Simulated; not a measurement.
Values are calculated unless marked as measured or tabulated.
Ac0.375+, 88.625 electrons, occupied as [Hg] 6p(1/2: 2, 3/2: 3.625) 6d1 7s2 (fractional occupations, a model configuration). Level of theory: Dirac Kohn-Sham, PBE, spin-unpolarised, spherical densities, point nucleus; open shells fill j = l - 1/2 first (a radial shooting solver on a logarithmic mesh with Libxc functionals).

Radial electron density D(r) = 4 pi r^2 rho(r):

| r (bohr) | D(r) (e/bohr) |
|---|---|
| 0.000662 | 11.07 |
| 0.0007769 | 13.83 |
| 0.0009117 | 17.22 |
| 0.00107 | 21.34 |
| 0.001256 | 26.32 |
| 0.001473 | 32.28 |
| 0.001729 | 39.31 |
| 0.002029 | 47.50 |
| 0.002381 | 56.87 |
| 0.002794 | 67.35 |
| 0.003253 | 78.17 |
| 0.003817 | 90.14 |
| 0.00448 | 102.2 |
| 0.005257 | 113.6 |
| 0.006169 | 123.5 |
| 0.007239 | 130.9 |
| 0.008496 | 135.1 |
| 0.00997 | 135.5 |
| 0.0117 | 132.4 |
| 0.01373 | 127.1 |
| 0.01611 | 121.7 |
| 0.01891 | 119.2 |
| 0.02219 | 122.3 |
| 0.02604 | 132.1 |
| 0.03056 | 146.8 |
| 0.03586 | 161.8 |
| 0.04208 | 170.4 |
| 0.04938 | 168.1 |
| 0.05795 | 155.9 |
| 0.068 | 142.1 |
| 0.0798 | 137.2 |
| 0.0929 | 145.2 |
| 0.109 | 159.5 |
| 0.1279 | 163.8 |
| 0.1501 | 147.7 |
| 0.1762 | 119.4 |
| 0.2068 | 100.3 |
| 0.2426 | 102.3 |
| 0.2847 | 114.1 |
| 0.3341 | 113.4 |
| 0.3921 | 92.52 |
| 0.4601 | 64.29 |
| 0.54 | 44.84 |
| 0.6337 | 37.16 |
| 0.7436 | 33.44 |
| 0.8727 | 27.43 |
| 1.024 | 19.71 |
| 1.202 | 13.51 |
| 1.41 | 9.840 |
| 1.655 | 7.568 |
| 1.942 | 5.571 |
| 2.279 | 3.729 |
| 2.653 | 2.424 |
| 3.114 | 1.605 |
| 3.654 | 1.142 |
| 4.288 | 0.7970 |
| 5.032 | 0.4833 |
| 5.905 | 0.2377 |
| 6.929 | 0.09215 |
| 8.132 | 0.02717 |
| 9.543 | 0.005792 |
| 11.2 | 0.0008532 |

D(r) has 4 maxima, at r = 0.00935, 0.0441, 0.123, 0.308 bohr, and minima at 0.0189, 0.0779, 0.220 bohr, inside which lie 2.05, 10.93, 30.20 electrons.

Cost: the calculation behind this took 0.23 s of wall time on one thread (processor not recorded).
